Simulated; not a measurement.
`CC[SiH](F)[SiH3]` + `[OH][GaH][Br]` → `[SiH3][O][GaH][Br]` + `CC[SiH2]F`  (cleavage of the Si–Si bond)

Program: an electronic-structure code. Geometries: PBE0-D4/def2-TZVP. ΔE: electronic, gas phase. CCSD(T)/CBS is the MP2 limit (def2-TZVPP, def2-QZVPP) plus CCSD(T) − MP2 in def2-TZVPP, frozen cores. This one scheme is used for every species. DFT in def2-TZVPP. HSE06 is defined as in plane-wave codes. For Br, Ga outer-core shells are correlated without core-valence functions, which leaves a few kJ/mol of doubt a bond. Scalar relativity is left out up to krypton. Each species was taken in one conformer, which may not be the lowest.

`CC[SiH](F)[SiH3]`:

```xyz
14

C    -0.886    0.751   -2.003
C     0.041    0.718   -0.790
Si   -0.343   -0.657    0.411
F    -0.236   -2.066   -0.365
Si    1.131   -0.697    2.236
H    -0.629    1.571   -2.679
H    -1.929    0.885   -1.703
H    -0.827   -0.178   -2.572
H     1.086    0.622   -1.105
H    -0.019    1.661   -0.231
H    -1.753   -0.539    0.880
H     1.015    0.588    2.981
H     2.538   -0.846    1.773
H     0.811   -1.813    3.166
```

`[OH][GaH][Br]`:

```xyz
5

O    -0.904   -0.906   -0.531
Ga   -0.067    0.342    0.410
Br    2.091    0.771   -0.227
H    -0.364   -1.288   -1.228
H    -0.756    1.080    1.577
```

`[SiH3][O][GaH][Br]`:

Z-matrix (Å, degrees):
```
Si
O 1 1.640
H 1 1.488 2 111.0
H 1 1.488 2 111.0 3 120.8
H 1 1.485 2 108.0 3 -119.6
Ga 2 1.768 1 137.3 3 -59.5
Br 6 2.282 2 114.8 1 0.0
H 6 1.543 2 121.4 1 180.0
```

`CC[SiH2]F`:

```xyz
11

C     0.776   -0.277    1.158
C     0.609   -0.113   -0.352
Si   -1.109    0.369   -0.873
F    -2.147   -0.760   -0.394
H     0.114   -1.054    1.548
H     1.800   -0.554    1.419
H     0.540    0.649    1.688
H     1.291    0.655   -0.736
H     0.878   -1.039   -0.873
H    -1.529    1.644   -0.235
H    -1.223    0.479   -2.350
```

| species | HSE06-D4 energy (Eh) |
| --- | --- |
| `CC[SiH](F)[SiH3]` | -760.15737 |
| `[OH][GaH][Br]` | -4574.92869 |
| `[SiH3][O][GaH][Br]` | -4865.53696 |
| `CC[SiH2]F` | -469.58197 |

(1) Work out ΔE.

(2) What do rigid-rotor, harmonic-oscillator terms from PBE0-D4/def2-TZVP frequencies (298.15 K, 1 bar) make of the CCSD(T)/CBS value? (Estimate.)

Largest T1 diagnostic among the species: 0.012.

## Answers

(1) ΔE = (-4865.53696) + (-469.58197) − (-760.15737) − (-4574.92869) = -0.03287 Eh = -20.6 kcal/mol. CCSD(T)/CBS gives -25.2 kcal/mol.

(2) Computed: ΔZPE = -0.6 kcal/mol, ΔH = -26.0 kcal/mol, ΔS = 6 J/(mol·K), ΔG = -26.4 kcal/mol. Modes under 50 cm⁻¹ make the entropy rough.

In def2-TZVPP, CCSD(T) changes the Hartree–Fock value by +6.6 kcal/mol (the triples alone add +0.9 kcal/mol) and MP2 changes it by +4.7 kcal/mol. From BLYP to BHLYP (50 % exact exchange), in def2-TZVPP and without D4, ΔE moves by −5.3 kcal/mol. Leaving LDA and LC-ωPBE aside and taking each functional with its dispersion term where it has one, the values, not all of them listed here, spread over 10.2 kcal/mol, from BHLYP-D4 to PBE-D4.

Wall-clock times of runs on species here (5 to 14 atoms): LC-wPBE/def2-TZVPP single point (2 runs), 2.7 to 3.1 s each on 2 to 4 threads; BHLYP-D4/def2-TZVPP single point (4 runs), 3.1 to 4.4 s each on 2 to 4 threads; HSE06-D4/def2-TZVPP single point, 4.6 s on 2 threads; MP2/def2-QZVPP single point (3 runs), 21 to 34 s each on 2 to 4 threads; CCSD(T)/def2-QZVPP single point, 43 s on one NVIDIA H100 GPU, with 2 threads; PBE0-D4/def2-TZVP vibrational analysis (4 runs), 1.7 to 4.4 min each on 2 to 4 threads, plus one NVIDIA H100 GPU for one of the runs. They ran on AMD EPYC 7R13 or Intel Xeon Platinum 8175M (where recorded). Some hosts and some GPUs were shared, and the program was a development build.
